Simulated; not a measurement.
Basis-set extrapolation for CH₉AlSSi₂ (PBE0-D4/def2-TZVP geometry, frozen core). Multiplicity 1, RHF reference.

|  | def2-TZVPP | def2-QZVPP |
| --- | --- | --- |
| HF | -1260.484760 | -1260.523154 |
| MP2 correlation | -0.694448 | -0.746190 |
| CCSD(T) correlation | -0.803220 | not run |

Energies in hartree. Use E(X) = E(∞) + A·exp(−7.88·√X) for Hartree–Fock and E(X) = E(∞) + B·X^(−2.97) for correlation, with X = 3 and 4, and add CCSD(T) minus MP2 of the smaller set to the MP2 limit.

Problem. What is the CCSD(T) energy at the basis-set limit?

Solution. HF limit: -1260.523154 + (-0.038394) × 0.13774 = -1260.52844. MP2 limit: -0.746190 + (-0.051742) × 0.74074 = -0.78452. Higher-order term: -0.803220 − (-0.694448) = -0.10877. Total: -1261.42173 hartree, 351.2 kJ/mol below CCSD(T)/def2-TZVPP.

Wall times of runs on this molecule (14 atoms): PBE0-D4/def2-TZVPP single point, 6.5 s; CCSD(T)/def2-TZVPP single point, 18 min. They ran on 4 threads of Arm Neoverse V2. The hosts were shared with other jobs. The program was a development build.
